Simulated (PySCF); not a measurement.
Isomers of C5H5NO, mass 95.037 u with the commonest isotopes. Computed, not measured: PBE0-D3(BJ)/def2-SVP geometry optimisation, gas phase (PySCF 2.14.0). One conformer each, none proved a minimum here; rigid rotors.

Problem. Order these by rotational constant A, smallest first.
A. `[OH:1][c:2]1[cH:3][cH:4][cH:5][n:6][cH:7]1` with H–O1–C2–C3 180°
B. `[OH:1][c:2]1[cH:3][cH:4][n:5][cH:6][cH:7]1` with H–O1–C2–C3 180° (4-hydroxypyridine)
C. `[O:1]=[CH:2][n:3]1[cH:4][cH:5][cH:6][cH:7]1` with O1–C2–N3–C4 180°
D. `[CH:1]#[C:2]/[CH:3]=[CH:4]\[NH:5][CH:6]=[O:7]` with C3–C4–N5–C6 -179°, C4–N5–C6–O7 0°

Solution. A (5851 MHz), B (6008 MHz), C (8040 MHz), D (9253 MHz).

Problem. Order these by radius of gyration √(Σ m r²/M), smallest first.
A. `[CH:1]#[C:2]/[CH:3]=[CH:4]\[NH:5][CH:6]=[O:7]` with C3–C4–N5–C6 -179°, C4–N5–C6–O7 0°
B. `[O:1]=[CH:2][n:3]1[cH:4][cH:5][cH:6][cH:7]1` with O1–C2–N3–C4 180°
C. `[H]/[N:1]=[CH:2]\[c:3]1[cH:4][cH:5][cH:6][o:7]1` with N1–C2–C3–C4 0°
D. `[OH:1][c:2]1[cH:3][cH:4][n:5][cH:6][cH:7]1` with H–O1–C2–C3 180° (4-hydroxypyridine)
E. pyridine-N-oxide (`[O-][n+]1ccccc1`)

Solution. E (1.670 Å), D (1.701 Å), B (1.771 Å), C (1.804 Å), A (2.159 Å).

Problem. Order these by dipole moment, smallest first.
A. `[OH:1][c:2]1[cH:3][cH:4][cH:5][cH:6][n:7]1` with H–O1–C2–C3 180° (2-hydroxypyridine)
B. `[H]/[N:1]=[CH:2]\[c:3]1[cH:4][cH:5][cH:6][o:7]1` with N1–C2–C3–C4 0°
C. `[OH:1][c:2]1[cH:3][cH:4][cH:5][n:6][cH:7]1` with H–O1–C2–C3 180° (3-hydroxypyridine)
D. `[OH:1][c:2]1[cH:3][cH:4][n:5][cH:6][cH:7]1` with H–O1–C2–C3 180°
E. `[O:1]=[CH:2][n:3]1[cH:4][cH:5][cH:6][cH:7]1` with O1–C2–N3–C4 180°
F. `c1c[n+]([O-])ccc1` (pyridine-N-oxide)
G. `[CH:1]#[C:2]/[CH:3]=[CH:4]\[NH:5][CH:6]=[O:7]` with C3–C4–N5–C6 -179°, C4–N5–C6–O7 0°

Solution. A (1.04 D), C (1.40 D), E (2.24 D), G (2.61 D), D (2.85 D), B (3.17 D), F (3.73 D).

| SMILES | point group | Ia (u·Å²) | Ib (u·Å²) | Ic (u·Å²) | κ | μa (D) | μb (D) | μc (D) |
| --- | --- | --- | --- | --- | --- | --- | --- | --- |
| Oc1ccncc1 | Cs | 84.11 | 190.86 | 274.97 | -0.61 | 2.50 | 1.37 | 0.00 |
| Oc1cccnc1 | Cs | 86.37 | 186.90 | 273.27 | -0.57 | 1.29 | 0.54 | 0.00 |
| [O-][n+]1ccccc1 | C2v | 85.20 | 179.76 | 264.96 | -0.55 | 3.73 | 0.00 | 0.00 |
| O=Cn1cccc1 | Cs | 62.86 | 235.14 | 298.00 | -0.86 | 1.62 | 1.55 | 0.01 |
| Oc1ccccn1 | Cs | 86.32 | 181.75 | 268.07 | -0.55 | 0.98 | 0.33 | 0.00 |
| C=Nc1ccoc1 | C1 | 62.44 | 241.72 | 297.26 | -0.88 | 0.20 | 0.75 | 0.81 |
| C#C/C=C\NC=O | – | 54.62 | 388.49 | 443.10 | -0.96 | 1.85 | 1.83 | 0.04 |
| [H]/N=C\c1ccco1 | Cs | 62.16 | 247.23 | 309.39 | -0.87 | 3.02 | 0.96 | 0.00 |

Cost: 8 timed runs behind this (PBE0-D3(BJ)/def2-SVP geometry optimisation; inputs of 12 atoms) needed 26 to 46 s of wall time each (median 30 s), on one thread of Intel Xeon Platinum 8488C (where recorded). Some hosts were shared, so the times are rough.
